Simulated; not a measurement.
A nudged elastic band was laid between two geometries of CH$_{7}$GeNOSi (12 atoms, charge 0, multiplicity 1).

Method: RKS B3LYP-D4/def2-SVP.

```yaml
movable_images: 7
climbing_image: yes
spring: 5.0 eV/Å²
optimiser: quadratic models (default)
start_path: IDPP
force_threshold: 0.03 eV/Å
iteration_limit: 47
end_points: relaxed
```

First end point:

```xyz
12
Properties=species:S:1:pos:R:3
C -1.603 0.199 1.181
Si 0.038 -0.618 0.765
N 1.378 0.372 0.275
Ge 1.052 -0.561 -1.323
O 0.596 0.475 -2.717
H -1.554 0.658 2.184
H -2.416 -0.546 1.194
H -1.855 0.987 0.455
H 0.285 -1.722 1.747
H 2.064 0.996 0.689
H 2.237 -1.354 -1.901
H -0.147 1.059 -2.516
```

Last end point:

```xyz
12
Properties=species:S:1:pos:R:3
C -1.819 0.017 0.835
Si -0.214 -0.865 0.411
N 1.296 -0.042 0.657
Ge 1.290 -0.171 -1.217
O 1.301 1.405 -2.077
H -1.807 1.062 0.491
H -1.973 0.017 1.929
H -2.678 -0.499 0.376
H -0.327 -2.296 0.838
H 1.918 0.208 1.421
H 2.495 -0.883 -1.855
H 0.594 1.991 -1.775
```

Q: What changes between the two ends?

A: No bond is made or broken. The dihedral H8–C1–Si2–Ge4 goes from -20 to 101°. The two ends are copies of one structure, up to a mirror image or an exchange of like atoms.

Q: What energy profile does the band end with?

A: The forces met the threshold. The highest image is number 4 of 0 to 8, 5.2 kJ/mol above the ends, which have the same energy within 2 meV. A vibrational analysis at the climbing image gives one clearly imaginary mode, 150i cm⁻¹: a first-order saddle point.

```tsv
image	path coordinate (Å)	energy (kJ/mol)	dihedral H8–C1–Si2–Ge4 (°)
0	0.00	0.0	-20
1	0.44	0.8	-5
2	0.88	2.6	10
3	1.33	4.5	25
4	1.77	5.2	40
5	2.22	4.4	55
6	2.66	2.5	71
7	3.11	0.7	86
8	3.56	0.0	101
```

Q: What is the geometry of the highest image?

A: 
```xyz
12
Properties=species:S:1:pos:R:3
C -1.785 0.034 0.919
Si -0.166 -0.843 0.493
N 1.320 0.052 0.598
Ge 1.242 -0.245 -1.254
O 1.149 1.249 -2.247
H -1.563 0.959 1.475
H -2.439 -0.602 1.536
H -2.340 0.317 0.011
H -0.192 -2.236 1.041
H 1.964 0.385 1.310
H 2.447 -0.965 -1.886
H 0.440 1.839 -1.961
```

Q: What are the harmonic wavenumbers there?

A: 150i, 94, 151, 200, 237, 264, 343, 422, 469, 613, 631, 678, 688, 736, 742, 787, 866, 917, 934, 955, 1259, 1428, 1434, 2120, 2169, 3029, 3120, 3128, 3581, 3836 cm⁻¹.

The run took 120 s on 2 threads of Intel(R) Xeon(R) CPU @ 2.60GHz (Ice Lake), with other jobs on the host, peak memory 0.36 GiB.
